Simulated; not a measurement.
Results of a calculation; reference values are marked as such.
Species: Bh X. Configuration: [Hg] 5f12 6p5 6d1 (not the ground configuration).

Level of theory: scalar-relativistic Kohn-Sham, B86b exchange with PBE correlation, spin-polarised, spherical densities, point nucleus; open shells are filled with parallel spins first (spin-orbit coupling, left out, can overturn this in heavy ions) (a radial shooting solver on a logarithmic mesh with Libxc functionals).

Energy parts (hartree):
| part | energy |
|---|---|
| total | -41548.8780 |
| kinetic | 53638.7247 |
| electron-nucleus | -109047.2366 |
| Hartree | 14482.9133 |
| exchange-correlation | -623.2795 |

Orbitals (lengths in bohr, moments of r in powers of bohr):
orbital	occ.	eigenvalue (hartree)	<r>
1s up	1	-6282.339	0.01062
1s down	1	-6282.336	0.01062
2s up	1	-1255.067	0.04462
2s down	1	-1255.063	0.04462
2p up	3	-968.3841	0.04412
2p down	3	-968.3791	0.04412
3s up	1	-335.5722	0.1161
3s down	1	-335.5529	0.1161
3p up	3	-258.6660	0.1247
3p down	3	-258.6447	0.1247
3d up	5	-208.4391	0.1146
3d down	5	-208.4209	0.1146
4s up	1	-96.93301	0.2482
4s down	1	-96.91784	0.2482
4p up	3	-72.04719	0.2757
4p down	3	-72.03447	0.2757
4d up	5	-52.90703	0.2846
4d down	5	-52.89256	0.2846
4f up	7	-34.46794	0.2718
4f down	7	-34.44739	0.2718
5s up	1	-27.71684	0.4945
5s down	1	-27.66112	0.4943
5p up	3	-19.55700	0.5678
5p down	3	-19.49141	0.5675
5d up	5	-12.71998	0.6434
5d down	5	-12.64802	0.6428
5f up	7	-6.37559	0.7857
5f down	5	-6.29385	0.7839
6s up	1	-8.47598	1.009
6s down	1	-8.38199	1.008
6p up	3	-6.21640	1.211
6p down	2	-6.11708	1.212
6d up	1	-4.27669	1.496
6d down	0	-4.18612	1.505

The highest occupied level is 6d up at -116.37 eV. Summed over all electrons, <r^2> = 31.95 bohr^2, which gives a Langevin (diamagnetic) susceptibility term of -25.3 x 10^-6 cm^3/mol. Spin moment in Bohr magnetons: 4. The density falls to 0.001 e/bohr^3 at r = 2.67 bohr.

Timing: the run behind this needed 0.42 s of wall time on one thread (processor not recorded).
